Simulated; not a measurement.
The gradient vanishes at this geometry of [ScCl3]+ (point group C3v).

```xyz
4

Sc    -0.1643    -0.4867    -0.3153
Cl     2.0985    -0.1624    -0.4614
Cl    -0.7211    -0.7370     1.8925
Cl    -1.2131     1.3862    -1.1158
```
Charge +1, spin multiplicity 2.

Q: Is this stationary point a minimum or a saddle point for B3LYP (VWN5)/def2-TZVP, unrestricted? Give the evidence from the Hessian.

A: Saddle of order 2, 42i, 40i cm⁻¹. Harmonic wavenumbers (cm⁻¹): 42i, 40i, 69, 276, 276, 382. The lowest imaginary mode moves mainly Cl4, Cl2, Sc1, Cl3. Stepping along it and relaxing lowers the energy by 4.79 kcal/mol: the bonds are kept, in a shape that is pyramidal, angles summing to 310° (that point against this one: Cl–Sc 2.21/2.36 against 2.29 Å; sorted bond angles differing by up to 36°, perhaps another electronic state), and the point group is then Cs (minimum). At this point <S²> = 0.76.
